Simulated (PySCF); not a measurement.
**Electron correlation in Po²⁺ (polonium, charge +2)**

[Xe] 4f14 5d10 6s1 6p2 7s1, high-spin 5P determinant (an excited configuration). Computed with PySCF 2.14 in aug-cc-pwCVDZ-PP with ECP60MDF (6s5p4d1f, 48 functions), with a scalar-relativistic core potential. Frozen: 5s2 5p6 5d10; 4 electrons correlated.

MP2 pair energies summed by pair of shells (mhartree):

| pair | energy | share (%) |
| --- | --- | --- |
| 6p-7s | -5.69 | 44.6 |
| 6p-6p | -3.16 | 24.8 |
| 6s-6p | -2.41 | 18.9 |
| 6s-7s | -1.48 | 11.6 |

Total MP2 correlation energy: -12.75 mhartree.

Same-spin part -12.75 and opposite-spin part 0.00 mhartree; SCS-MP2 scales them by 1/3 and 6/5 to -4.25 mhartree.

Spin-orbit coupling is strong in this species, so the high-spin LS determinant is a model state.
